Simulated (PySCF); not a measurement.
Predicted microwave data (PBE0/pcSseg-1 in PySCF (dipole) on a GFN2-xTB geometry, gas phase) for one isomer of C6H9NO2S:

- Rotational constants: A = 3389, B = 580.6, C = 558.5 MHz
- Dipole components: |μa| = 5.66 D, |μb| = 2.66 D, |μc| = 1.81 D
- Inertial defect: -114.56 u·Å²
- κ: -0.98

Question: Which candidate fits, each taken in the one conformer that was computed?
A. `[H]/[N:1]=[CH:2]\[C:3]1=[CH:4][CH2:5][CH2:6][CH2:7][S:8]1(=[O:9])=[O:10]` with N1–C2–C3–C4 -20°, C3–C4–C5–C6 -14°, C4–C5–C6–C7 55°, C5–C6–C7–S8 -72°, C6–C7–S8–O9 164°
B. `[CH2:1]=[N:2][C:3]1=[CH:4][CH2:5][CH2:6][S:7](=[O:8])(=[O:9])[CH2:10]1` with C1–N2–C3–C4 50°, C3–C4–C5–C6 -26°, C4–C5–C6–S7 58°, C5–C6–S7–O8 51°, C6–S7–C10–C3 41°
C. `[CH3:1]/[CH:2]=[N:3]/[C:4]1=[CH:5][CH2:6][S:7](=[O:8])(=[O:9])[CH2:10]1` with C2–N3–C4–C5 -50°, C4–C5–C6–S7 20°, C5–C6–S7–O8 -142°, C6–S7–C10–C4 28°, N3–C4–C10–S7 150°
D. `[CH2:1]=[N:2][C:3]1=[CH:4][CH2:5][S:6](=[O:7])(=[O:8])[CH2:9][CH2:10]1` with C1–N2–C3–C4 46°, C3–C4–C5–S6 -51°, C4–C5–S6–O7 -76°, C5–S6–C9–C10 11°, S6–C9–C10–C3 -58°
E. `[CH2:1]=[N:2][C:3]1=[C:4]([CH3:5])[CH2:6][S:7](=[O:8])(=[O:9])[CH2:10]1` with C1–N2–C3–C4 -175°, C3–C4–C6–S7 22°, C4–C6–S7–O8 85°, C6–S7–C10–C3 28°, N2–C3–C10–S7 157°
F. `[NH2:1][C:2](=[O:3])[C@@H:4]1[CH2:5][C:6](=[O:7])[CH2:8][CH2:9][S:10]1` with H–N1–C2–O3 3° and 173°, N1–C2–C4–C5 -149°, C2–C4–C5–C6 -58°, C4–C5–C6–O7 131°, C5–C6–C8–C9 55°, C6–C8–C9–S10 -60°

Answer: C. It is C/C=N/C1=CCS(=O)(=O)C1, a near-prolate asymmetric top, point group C1. The candidates at the same level (rigid rotor, commonest isotopes):

```tsv
SMILES	A (MHz)	B (MHz)	C (MHz)	μa (D)	μb (D)	μc (D)	Δ (u·Å²)	point group	rotor
[H]/N=C\C1=CCCCS1(=O)=O	1604	1175	800.2	3.51	5.85	1.20	-113.67	C1	asymmetric top
C=NC1=CCS(=O)(=O)CC1	2765	753.6	704.0	5.35	0.08	2.15	-135.59	C1	near-prolate asymmetric top
NC(=O)[C@@H]1CC(=O)CCS1	1583	1145	865.9	3.80	2.32	1.58	-176.82	C1	asymmetric top
C/C=N/C1=CCS(=O)(=O)C1	3389	580.6	558.5	5.66	2.66	1.81	-114.56	C1	near-prolate asymmetric top
C=NC1=C(C)CS(=O)(=O)C1	1945	917.2	722.1	3.88	0.52	1.86	-111.02	C1	asymmetric top
C=NC1=CCCS(=O)(=O)C1	2285	846.9	726.0	4.19	2.81	0.98	-121.74	C1	asymmetric top
```

`NC(=O)[C@@H]1CC(=O)CCS1` has B 97 % too high; `C=NC1=CCS(=O)(=O)CC1` has B 30 % too high; `C=NC1=C(C)CS(=O)(=O)C1` has B 58 % too high; `C=NC1=CCCS(=O)(=O)C1` has B 46 % too high; `[H]/N=C\C1=CCCCS1(=O)=O` has B 102 % too high. No structure here is proved a minimum.

Time and hardware: 6 timed runs behind this (PBE0/pcSseg-1 NMR shielding; inputs of 19 atoms) took 46 s to 2.1 min of wall time each (median 54 s), on one thread of various Arm Neoverse and Intel Xeon processors. The hosts were shared with other jobs.
